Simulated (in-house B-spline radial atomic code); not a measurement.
# TDHF excitations of Rf2+

Method: TDHF. Computed with an all-electron radial atomic-structure program (B-spline basis): linear response of the closed shell [Rn] 5f14 7s2 with bare exchange (time-dependent Hartree-Fock); scalar-relativistic (spin-free one-electron X2C), finite nucleus, no spin-orbit coupling, no double excitations, S, P, D and F terms only; shells from n = 5 respond. Only terms of natural parity with L up to 3 were computed.

Spin-orbit coupling is strong here, so these LS terms don't match observed levels.

The program warns: unstable towards triplet excitations of multipole 2.

Command:
```bash
python run_td.py task.json out
```
Settings (radii: box in bohr, nucleus in fm):
```
Z                        104
electrons                102
configuration            [Rn] 5f14 7s2
hamiltonian              x2c
method                   hf
box_radius               29.48
rms_radius               5.95324
intervals                72
```

Run time, properties included: 2.5 s on 1 thread of Intel(R) Xeon(R) Platinum 8559C (Emerald Rapids) (shared host).

The lowest states, in the order of their Tamm-Dancoff energies; the method's threshold (minus the highest occupied level) is 22.251 eV. Labels give the largest channel, * marks a mixed state, and oscillator strengths are full-response dipole values. Energies in eV:

| state | full response | Tamm-Dancoff | oscillator strength |
| --- | --- | --- | --- |
| 7s → 6d 3D | imaginary | 0.849 | - |
| 7s → 6d 1D | 2.090 | 2.263 | - |
| 7s → 7p 3P | 5.294 | 5.510 | - |
| 7s → 7p 1P | 7.602 | 7.784 | 2.28 |
| 7s → 8s 3S | 11.382 | 11.398 | - |
| 7s → 8s 1S | 11.998 | 12.020 | - |
| 7s → 7d 3D | 12.864 | 12.872 | - |
| 7s → 7d 1D | 13.051 | 13.059 | - |
| 7s → 8p 3P | 13.891 | 13.905 | - |
| 7s → 8p 1P | ? | ? | ? |
| 7s → 6f 3F | 14.306 | 14.310 | - |
| 7s → 6f 1F | 14.607 | 14.611 | - |
| 7s → 9s 3S | 15.910 | 15.914 | - |
| 7s → 9s 1S | 16.103 | 16.112 | - |
| 7s → 8d 3D | ? | ? | - |
| 7s → 8d 1D | 16.664 | 16.667 | - |

Task: Where does 7s → 8d 3D lie?

Result: At 16.587 eV in full response, 16.591 eV in Tamm-Dancoff.

Task: Where does 7s → 8p 1P lie?

Result: At 14.178 eV in full response, 14.205 eV in Tamm-Dancoff, oscillator strength 0.0283.

Task: How large is the singlet-triplet splitting of 7s → 6d (D terms) in Tamm-Dancoff?

Result: 1.41 eV, from the unrounded values.
